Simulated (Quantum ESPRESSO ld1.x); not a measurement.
The neptunium ion Np9+, 84 electrons, occupied as [Hg] 5f1 6p3.

All-electron calculation, non-relativistic Kohn-Sham, PBEsol, spin-unpolarised, spherical densities, point nucleus; relativity is left out, which matters for an element this heavy. Program: ld1.x of Quantum ESPRESSO 7.5.

Energy parts (eV):
total: -715958.9
kinetic: 715811.0
electron-nucleus: -1687596.6
Hartree: 267599.7
exchange-correlation: -11773.1

Orbitals (lengths in bohr, moments of r in powers of bohr; <r^-3> diverges for s and p1/2):
[
 {"orbital": "1s", "occ.": "2", "eigenvalue (eV)": "-102842", "<r^-3>": "-"},
 {"orbital": "2s", "occ.": "2", "eigenvalue (eV)": "-17982.6", "<r^-3>": "-"},
 {"orbital": "2p", "occ.": "6", "eigenvalue (eV)": "-17409.6", "<r^-3>": "29090"},
 {"orbital": "3s", "occ.": "2", "eigenvalue (eV)": "-4644.57", "<r^-3>": "-"},
 {"orbital": "3p", "occ.": "6", "eigenvalue (eV)": "-4363.56", "<r^-3>": "6600"},
 {"orbital": "3d", "occ.": "10", "eigenvalue (eV)": "-3838.10", "<r^-3>": "1202"},
 {"orbital": "4s", "occ.": "2", "eigenvalue (eV)": "-1273.60", "<r^-3>": "-"},
 {"orbital": "4p", "occ.": "6", "eigenvalue (eV)": "-1143.48", "<r^-3>": "1712"},
 {"orbital": "4d", "occ.": "10", "eigenvalue (eV)": "-900.699", "<r^-3>": "286.7"},
 {"orbital": "4f", "occ.": "14", "eigenvalue (eV)": "-564.168", "<r^-3>": "74.15"},
 {"orbital": "5s", "occ.": "2", "eigenvalue (eV)": "-376.304", "<r^-3>": "-"},
 {"orbital": "5p", "occ.": "6", "eigenvalue (eV)": "-325.147", "<r^-3>": "422.0"},
 {"orbital": "5d", "occ.": "10", "eigenvalue (eV)": "-235.056", "<r^-3>": "60.36"},
 {"orbital": "6s", "occ.": "2", "eigenvalue (eV)": "-144.233", "<r^-3>": "-"},
 {"orbital": "5f", "occ.": "1", "eigenvalue (eV)": "-129.320", "<r^-3>": "10.11"},
 {"orbital": "6p", "occ.": "3", "eigenvalue (eV)": "-126.452", "<r^-3>": "104.2"},
 {"orbital": "6d", "occ.": "0", "eigenvalue (eV)": "-96.8490", "<r^-3>": "13.98"},
 {"orbital": "7s", "occ.": "0", "eigenvalue (eV)": "-75.3300", "<r^-3>": "-"},
 {"orbital": "7p", "occ.": "0", "eigenvalue (eV)": "-67.8162", "<r^-3>": "39.78"}
]

The highest occupied level is 6p at -126.45 eV. Virial ratio -V/T = 2.00021. The density falls to 0.001 e/bohr^3 at r = 2.93 bohr. For comparison, the ionisation energy in NIST's Atomic Spectra Database is 136 eV (theoretical). In exact Kohn-Sham theory the highest level is minus the ionisation energy; the functional's error, spin-orbit coupling or QED terms that a run lacks, the filling of open shells and the uncertainty of a tabulated value can all part the two.

Beside tabulated values, note that spin-unpolarised runs miss the spin-polarisation part of the exchange energy of open shells.

Run time: the calculation behind this took 0.89 s on one thread (processor not recorded).
